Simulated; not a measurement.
Values are calculated unless marked as measured or tabulated.
Ionisation of At3+, [Hg] 6p2, to At4+, [Hg] 6p1, under several functionals. Dirac Kohn-Sham, spin-unpolarised, spherical densities, finite nucleus; open shells fill j = l - 1/2 first; a radial shooting solver on a logarithmic mesh with Libxc functionals.

| functional | E(At3+) (hartree) | Exc (hartree) | IE (eV) | -e(HOMO) (eV) | <r> HOMO (bohr) | IE error (eV) |
|---|---|---|---|---|---|---|
| exchange-only PBE | -22912.5138 | -409.5397 | 38.887 | 33.708 | 2.137 | -0.763 |
| SOGGA | -22910.9956 | -408.0112 | 39.854 | 34.702 | 2.110 | +0.204 |
| exchange-only LDA | -22896.7558 | -393.6477 | 38.931 | 33.746 | 2.124 | -0.719 |
| PW91 | -22919.6410 | -416.7361 | 40.011 | 34.844 | 2.115 | +0.361 |
| LDA (Slater exchange, Perdew-Wang correlation) | -22905.5745 | -402.5422 | 40.338 | 35.138 | 2.109 | +0.688 |
| XLYP | -22919.9468 | -417.0305 | 39.907 | 34.708 | 2.125 | +0.257 |
| OLYP | -22925.3867 | -422.6963 | 39.719 | 34.583 | 2.113 | +0.069 |
| revPBE | -22918.0649 | -415.1441 | 39.787 | 34.644 | 2.115 | +0.137 |

NIST Atomic Spectra Database: 39.650 eV (semi-empirical). Closest: OLYP. The Delta-SCF values span 1.45 eV, the total energies 28.63 hartree. The highest occupied level is 6p1/2. Spin polarisation and multiplet splitting are left out, so open shells lie too high by an amount that depends on their filling.

Beside tabulated values, note that spin-unpolarised runs miss the spin-polarisation part of the exchange energy of open shells.

Timing: 16 timed runs behind this took 0.21 to 0.23 s of wall time each (median 0.22 s), on one thread (processor not recorded).
